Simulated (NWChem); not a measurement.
System: bifluoride (HF₂ anion); SMILES of its parts F.[F-]

NWChem input:

```
start job
memory heap 200 mb stack 900 mb global 1100 mb
charge -1
geometry units angstroms noautosym nocenter noautoz
  F      0.000000     0.000000    -1.150289
  H      0.000000     0.000000     0.000000
  F      0.000000     0.000000     1.150289
end
basis spherical
  * library def2-tzvpp
end
dft
  xc pbe0
  iterations 150
end
cosmo
  do_cosmo_smd true
  solvent water
end
task dft energy
```

Sets without diffuse functions describe the anion's extra electron poorly. Structure relaxed at the B3LYP/def2-SVPD level. Solvent: water.

Solvent water, SMD (1 M gas to 1 M solution), gas-phase geometry. Reactions with the solvent are ignored.

Task: What results follow from this input? (PBE0/def2-TZVPP, SMD on the gas-phase geometry.) Quantities: basis functions; solvation free energy (kcal/mol); cavity-dispersion-structure term (kcal/mol).

Result: 
- number of basis functions = 76
- solvation free energy (kcal/mol) = -70.9
- cavity-dispersion-structure term (kcal/mol) = 2.7
